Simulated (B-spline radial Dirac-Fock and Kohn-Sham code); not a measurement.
## How the binding energies of Pu²⁺ add up

System: plutonium as Pu²⁺, configuration [Rn] 5f6; nuclear rms radius 5.8948 fm (A = 244).

Input file task.json (cfg lists n, l and occupation; rrms is the nuclear radius in fm):

```json
{"items": [{
  "Z": 94,
  "q": 2,
  "cfg": [[1, 0, 2], [2, 0, 2], [2, 1, 6], [3, 0, 2], [3, 1, 6], [3, 2, 10], [4, 0, 2], [4, 1, 6], [4, 2, 10], [4, 3, 14], [5, 0, 2], [5, 1, 6], [5, 2, 10], [5, 3, 6], [6, 0, 2], [6, 1, 6]],
  "A": 244,
  "rrms": 5.8948,
  "do": ["binding"]
}]}
```

Launch: `python xray_run.py task.json out`

Model: Dirac-Fock energy differences between relaxed states, corrected for Breit and QED terms. Program: a B-spline atomic structure program. Correlation and solid-state effects are left out. Energies are counted from the vacuum level.

All terms are in eV, carry their sign (relaxation lowers the binding energy) and add up to the binding energy; ⟨r⟩ is the mean radius of the orbital in the initial state.

```
subshell  −ε (Koopmans)  relaxation    Gaunt  retardation  self-energy  vacuum polarisation  binding energy  ⟨r⟩ (bohr)
      1s       122700.3     -107.79  -572.92        55.54      -372.66                95.97        121798.5       0.013
      2s        23306.9      -65.17   -70.39         5.51       -61.81                15.40         23130.4       0.055
   2p1/2        22466.3      -71.13  -118.56        11.14        -6.06                 1.95         22283.6       0.044
   2p3/2        18200.4      -64.65   -74.29        17.90        -5.71                -0.45         18073.2       0.055
      3s         6019.4      -37.75   -14.04         1.10       -14.53                 3.62          5957.8       0.142
   3p1/2         5637.1      -39.40   -23.63         1.80        -1.81                 0.51          5574.6       0.134
   3p3/2         4638.8      -35.81   -14.31         3.64        -1.53                -0.14          4590.7       0.152
   3d3/2         4039.3      -39.60   -10.54         1.04         0.90                -0.16          3990.9       0.131
   3d5/2         3840.6      -38.43    -7.40         1.13         0.40                -0.15          3796.2       0.137
      4s         1607.8      -18.42    -3.25         0.26        -3.90                 0.98          1583.5       0.309
   4p1/2         1433.2      -18.60    -5.57         0.40        -0.41                 0.13          1409.1       0.307
   4p3/2         1166.8      -16.70    -3.03         0.88        -0.35                -0.05          1147.5       0.343
   4d3/2          888.4      -17.02    -1.74         0.14         0.27                -0.05           870.0       0.339
   4d5/2          839.4      -16.47    -0.99         0.17         0.14                -0.05           822.3       0.350
   4f5/2          472.4      -17.38     0.06        -0.10         0.24                -0.04           455.2       0.337
   4f7/2          459.6      -17.08     0.40        -0.09         0.19                -0.04           443.0       0.343
      5s          383.6       -8.07    -0.72         0.05        -0.97                 0.25           374.1       0.644
   5p1/2          312.4       -7.73    -1.20         0.07        -0.08                 0.03           303.5       0.669
   5p3/2          248.1       -6.67    -0.58         0.19        -0.06                -0.02           241.0       0.745
   5d3/2          140.6       -5.74    -0.20         0.01         0.07                -0.01           134.7       0.832
   5d5/2          130.7       -5.41    -0.06         0.02         0.05                -0.01           125.3       0.860
      5f          20.60       -2.45     0.10        -0.02         0.03                 0.00           18.26       1.381
      6s          72.20       -1.71    -0.14         0.01        -0.20                 0.05           70.21       1.446
   6p1/2          49.48       -1.42    -0.19         0.01        -0.01                 0.00           47.86       1.599
   6p3/2          38.49       -0.95    -0.08         0.03        -0.01                 0.00           37.48       1.836
```

For the deepest level, K (1s), the Breit terms make up -0.425 % of the binding energy, QED -0.227 % and orbital relaxation -0.089 %.

Spin-orbit splittings: 2p 4210.4 eV, 3p 983.9 eV, 3d 194.7 eV, 4p 261.6 eV, 4d 47.78 eV, 4f 12.24 eV, 5p 62.47 eV, 5d 9.38 eV.

Going to the tabulated ground configuration of the next ion removes an electron from O6,7 (5f), computed at 18.26 eV. NIST lists 21.1 ± 0.4 eV as the ionisation energy of this species (semi-empirical), +2.84 eV from the computed value. Where a p, d or f shell is open in either ion the computed value averages over both j values and all terms, while the table refers to the lowest levels; that difference holds spin-orbit splitting (largest in heavy or highly charged ions), term energies where several electrons share open shells, and correlation, and it can reach 10 % or more.
